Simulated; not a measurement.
Reactions of C2H5FSi2, SMILES `F[SiH2]C1=C[SiH2]1`.

Calculated with an electronic-structure code (gas phase, PBE0-D4/def2-TZVP geometries, no zero-point term in ΔE). CCSD(T)/CBS is the MP2 limit (def2-TZVPP, def2-QZVPP) plus CCSD(T) − MP2 in def2-TZVPP, frozen cores. This one scheme is used for every species. DFT in def2-TZVPP. B3LYP here is the variant with VWN-RPA as its local correlation; programs differ in this. Each species was taken in one conformer, which may not be the lowest.

| reaction | B2PLYP (kJ/mol) | ωB97X-V (kJ/mol) | B3LYP-D4 (kJ/mol) |
| --- | --- | --- | --- |
| `F[SiH2]C1=C[SiH2]1` + H₂ → `[SiH3]C1=C[SiH2]1` + H–F | 116 | 115 | 116 |
| `F[SiH2]C1=C[SiH2]1` + `NO` → `O[SiH2]F` + `NC1=C[SiH2]1` | -301 | -291 | -294 |
| `F[SiH2]C1=C[SiH2]1` + `F[SiH3]` → `F[SiH2][SiH3]` + `FC1=C[SiH2]1` | 241 | 227 | 231 |
| `F[SiH2]C1=C[SiH2]1` → `FC1=C[SiH2]1` + `[SiH2]` | 465 | 469 | 459 |
| `F[SiH2]C1=C[SiH2]1` + CH₄ → `C[SiH2]C1=C[SiH2]1` + H–F | 147 | 141 | 143 |
| `F[SiH2]C1=C[SiH2]1` + `[SiH3]P[SiH3]` → `F[SiH2]P[SiH3]` + `[SiH3]C1=C[SiH2]1` | 7 | 7 | 7 |
| `F[SiH2]C1=C[SiH2]1` + `S[SiH2]Cl` → `F[SiH2]S[SiH2]Cl` + `C1=C[SiH2]1` | -41 | -46 | -43 |
| `F[SiH2]C1=C[SiH2]1` + `BN[SiH2]C` → `BN[SiH2]F` + `C[SiH2]C1=C[SiH2]1` | -12 | -12 | -12 |
| `F[SiH2]C1=C[SiH2]1` → `C1=C[SiH2]1` + `F[SiH]` | 222 | 234 | 222 |
| `F[SiH2]C1=C[SiH2]1` + `C=C(C)F` → `[SiH3]C1=C[SiH2]1` + `C/C(F)=C\F` | 232 | 223 | 225 |

**Question.** Give the CCSD(T)/CBS values in the same order. (An estimate is asked.)

**Answer.** The calculation gave: 113, -294, 247, 476, 136, 8, -45, -13, 229, 237 kJ/mol.

Largest T1 diagnostic: 0.015, for `F[SiH]`.

Wall times of runs on species here (2 to 13 atoms): PBE0-D4/def2-TZVPP single point (23 runs), 0.05 to 7 s each; PBE0-D4/def2-TZVP vibrational analysis (20 runs), 0.15 s to 3.8 min each. They ran on 2 to 4 threads of various AMD EPYC, Arm Neoverse and Intel Xeon processors (where recorded). Some hosts were shared, and the program was a development build.
